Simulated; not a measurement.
Input (PBE0/def2-TZVPD):

Input:
```yaml
crystal:
  periodic: [false, false, false]
  atoms:
    - {symbol: Ca, position_ang: [-0.00000000, -0.00000000, -1.07099997]}
    - {symbol: Cl, position_ang: [0.00000000, 0.00000000, 1.25999996]}
basis:
  gaussian:
    orbitals: def2-TZVPD
hamiltonian:
  xc: {name: PBE0}
total_charge: 1
magnetization: {spin_polarized: true, initial_magnetization: 2}
```

End of the output:

```
integrals: 0.02 GiB planned
707 factors; their error is unknown
mean field: 0.31 GiB planned
mean field evaluation 1: about -30940.7791 eV, gradient 2.2e1 eV
mean field evaluation 2: about -30941.8119 eV, gradient 1.8e1 eV
mean field evaluation 4: about -30942.9912 eV, gradient 4.5e-1 eV
mean field evaluation 8: about -30943.0666 eV, gradient 9.1e-2 eV
mean field evaluation 16: about -30943.0667 eV, gradient 1.7e-4 eV
mean field evaluation 32: about -30942.3630 eV, gradient 4.1e0 eV
mean field -30943.06673252 eV, -1137.1367284563 hartree, gradient 2.5e-5 eV, S^2 2.004220; 5 other end points of the search recorded, 0 dependent functions left out
reference -30943.06677855 eV, -1137.1367301477 hartree; 19, 17 occupied and 63, 65 virtual orbitals, 707 factors
Total energy: -30943.06677855 eV, -1137.1367301477 hartree
```

This state (charge 1, triplet) is run at the relaxed geometry of the species with charge 1 and multiplicity 1, and is a spin state other than that species' own.
